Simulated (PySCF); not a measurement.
Cartesian coordinates in Å; atom numbers follow the order of the lines, from 1:
```xyz
25

Zr   -0.1459   -0.1937    0.1750
C     0.0377    0.4020    2.3239
C     0.3879    1.8777    2.5082
H     0.8334   -0.2446    2.7488
H    -0.8816    0.1422    2.8826
H     0.5899    2.1494    3.5601
H     1.2893    2.1656    1.9384
H    -0.4274    2.5345    2.1622
C     1.8865    0.0528   -0.7238
C     2.0370   -0.3476   -2.1896
H     2.5836   -0.5317   -0.0888
H     2.1745    1.1142   -0.5804
H     3.0589   -0.1929   -2.5803
H     1.7974   -1.4127   -2.3472
H     1.3613    0.2310   -2.8422
O    -1.3290    1.0551   -0.6879
C    -2.3097    1.7764   -1.3437
H    -2.5581    1.3229   -2.3203
H    -1.9767    2.8131   -1.5293
H    -3.2386    1.8231   -0.7475
O    -0.5873   -2.0651    0.1030
C    -1.0704   -3.3492   -0.0750
H    -0.2580   -4.0911    0.0192
H    -1.5254   -3.4730   -1.0743
H    -1.8390   -3.5946    0.6795
```

Geometry: PBE0-D3(BJ)/def2-SVP; GIAO shifts from PySCF 2.14, gas phase, scalar relativity only through the core potential, averaged over equivalent atoms.

At KT2/pcSseg-1 (def2-TZVP on Zr) (256 basis functions, 3.8 min wall time on 1 thread of an AMD EPYC, shared host):
```json
{"atoms": "C17/C22", "δ (ppm)": "64.2"}
{"atoms": "C2/C9", "δ (ppm)": "48.1"}
{"atoms": "C3/C10", "δ (ppm)": "14.5"}
{"atoms": "H18/H19/H20/H23/H24/H25", "δ (ppm)": "4.43"}
{"atoms": "H6/H7/H8/H13/H14/H15", "δ (ppm)": "1.26"}
{"atoms": "H4/H5/H11/H12", "δ (ppm)": "0.92"}
{"atoms": "O16/O21", "δ (ppm)": "233.3"}
```

Referencing at the same level of theory: TMS for ¹³C (183.22 ppm) and ¹H (31.18 ppm); H2O for ¹⁷O (330.66 ppm).

Question: What do these become at PBE0/pcSseg-1 (def2-TZVP on Zr)?

Answer: 
```json
{"atoms": "C17/C22", "δ at PBE0/pcSseg-1 (def2-TZVP on Zr)": "61.6", "change": "-2.6"}
{"atoms": "C2/C9", "δ at PBE0/pcSseg-1 (def2-TZVP on Zr)": "44.4", "change": "-3.7"}
{"atoms": "C3/C10", "δ at PBE0/pcSseg-1 (def2-TZVP on Zr)": "12.8", "change": "-1.7"}
{"atoms": "H18/H19/H20/H23/H24/H25", "δ at PBE0/pcSseg-1 (def2-TZVP on Zr)": "4.18", "change": "-0.25"}
{"atoms": "H6/H7/H8/H13/H14/H15", "δ at PBE0/pcSseg-1 (def2-TZVP on Zr)": "1.17", "change": "-0.09"}
{"atoms": "H4/H5/H11/H12", "δ at PBE0/pcSseg-1 (def2-TZVP on Zr)": "0.59", "change": "-0.33"}
{"atoms": "O16/O21", "δ at PBE0/pcSseg-1 (def2-TZVP on Zr)": "211.6", "change": "-21.7"}
```

Scale: ¹³C (σ = 184.41 ppm) and ¹H (σ = 31.27 ppm) vs TMS; ¹⁷O (σ = 334.56 ppm) vs H2O (reference shieldings calculated alike).

The largest change is at O16/O21 (oxygen bonded to C, Zr). Cost: 256 basis functions, 3.3 min wall time on 1 thread of an AMD EPYC, shared host. The order of the carbon signals is the same at both levels.

Zr is described by an effective core potential, so it has no shielding of its own here; spin–orbit effects on the atoms bonded to it, which can be large, are absent, and the values of these neighbours are rough. Experimental scales use liquid or dissolved standards, which lie at an offset from isolated H2O (liquid H2O: subtract about 36 ppm).
